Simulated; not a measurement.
Values are calculated unless marked as measured or tabulated.
Species: Hs V. Configuration: [Xe] 4f14 5d10 5f14 6s1 6p6 6d4 7p1 (not the ground configuration).

Code: a radial shooting solver on a logarithmic mesh with Libxc functionals. Model: Dirac Kohn-Sham, exchange-only LDA, spin-unpolarised, spherical densities, finite nucleus; open shells fill j = l - 1/2 first; Fermi nuclear charge, rms radius 5.97 fm (estimated from 0.836 A^(1/3) + 0.57 fm).

Energy parts (eV):
| part | energy |
|---|---|
| total | -1165233.27 |
| kinetic | 1599276.75 |
| electron-nucleus | -3163605.03 |
| Hartree | 415922.48 |
| exchange | -16827.47 |

Orbitals (lengths in bohr, moments of r in powers of bohr):
orbital  occ.  eigenvalue (eV)      <r>      <r^2>   <1/r>
1s1/2       2        -173398.9  0.01053  0.0001603   169.7
2s1/2       2        -34647.74  0.04322   0.002292   44.86
2p1/2       2        -33708.86  0.03388   0.001499   45.26
2p3/2       4        -24886.48  0.04655   0.002648   27.52
3s1/2       2        -9215.318   0.1139    0.01505   15.87
3p1/2       2        -8759.629   0.1057    0.01320   15.88
3p3/2       4        -6644.897   0.1283    0.01918   11.15
3d3/2       4        -5925.867   0.1095    0.01409   11.06
3d5/2       6        -5547.691   0.1158    0.01562   10.30
4s1/2       2        -2604.611   0.2448    0.06790   6.781
4p1/2       2        -2384.499   0.2405    0.06613   6.698
4p3/2       4        -1790.911   0.2824    0.09068   5.082
4d3/2       4        -1445.542   0.2743    0.08667   4.916
4d5/2       6        -1345.987   0.2857    0.09379   4.645
4f5/2       6        -891.2322   0.2656    0.08155   4.426
4f7/2       8        -862.4022   0.2709    0.08471   4.325
5s1/2       2        -682.1496   0.4879     0.2666   3.124
5p1/2       2        -585.8724   0.4976     0.2785   3.020
5p3/2       4        -420.3648   0.5822     0.3807   2.390
5d3/2       4        -279.6234   0.6218     0.4386   2.182
5d5/2       6        -255.7182   0.6484     0.4767   2.069
6s1/2       1        -151.3498    1.020      1.158   1.360
6p1/2       2        -118.4525    1.096      1.344   1.249
5f5/2       6         -93.0467   0.7853     0.7216   1.662
5f7/2       8         -88.4711   0.8046     0.7580   1.618
6p3/2       4         -86.2243    1.320      1.946  0.9899
6d3/2       4         -48.1924    1.669      3.148  0.7668
6d5/2       0         -45.2980    1.753      3.469  0.7256
7p1/2       1         -35.1499    2.543      7.177  0.5048
7p3/2       0         -29.3540    2.965      9.742  0.4277

The highest occupied level is 7p1/2 at -35.150 eV. The configuration is held as typed, so some empty levels lie below it. The density falls to 0.001 e/bohr^3 at r = 3.75 bohr. Summed over all electrons, <r^2> = 52.03 bohr^2, which gives a Langevin (diamagnetic) susceptibility term of -41.2 x 10^-6 cm^3/mol.

Run on one thread of a shared host, so times are rough (Arm Neoverse N1): 0.28 s of CPU time, 0.28 s wall, 15 iterations on 2266 mesh points.
